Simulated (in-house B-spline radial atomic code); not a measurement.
Orbital energies and mean radii along the 16-electron series, configuration 1s2 2s2 2p6 3s2 3p1/2(2) 3p3/2(2). The effective charge is n√(-2ε), a non-relativistic measure. Computed with a B-spline radial code for spherical atoms: Dirac-Hartree-Fock, jj configuration that fills j = l - 1/2 first, finite nuclei.

```tsv
ion	Z	energy of 1s1/2 (Eh)	mean radius of 1s1/2 (bohr)	energy of 3p1/2 (Eh)	mean radius of 3p1/2 (bohr)	energy of 2p3/2 (Eh)	mean radius of 2p3/2 (bohr)	effective charge of 1s1/2
Db89+	105	-6287.22	0.011055	-580.75	0.10468	-1183.77	0.047461	112.14
Sg90+	106	-6442.5	0.010873	-596.15	0.103	-1209.13	0.046943	113.51
Bh91+	107	-6601.15	0.010693	-611.9	0.10135	-1234.77	0.046433	114.9
Hs92+	108	-6763.38	0.010514	-628.01	0.099723	-1260.7	0.045934	116.3
Mt93+	109	-6928.72	0.010338	-644.5	0.098113	-1286.92	0.045443	117.72
Ds94+	110	-7097.88	0.010163	-661.37	0.096523	-1313.44	0.044961	119.15
```

How does the screening of 1s1/2 change?

Z less the effective charge goes from -7.14 at Z = 105 to -9.15 at Z = 110.

Run times: 6 timed runs behind this took 0.14 to 0.23 s of wall time each (median 0.21 s), on one thread (processor not recorded).
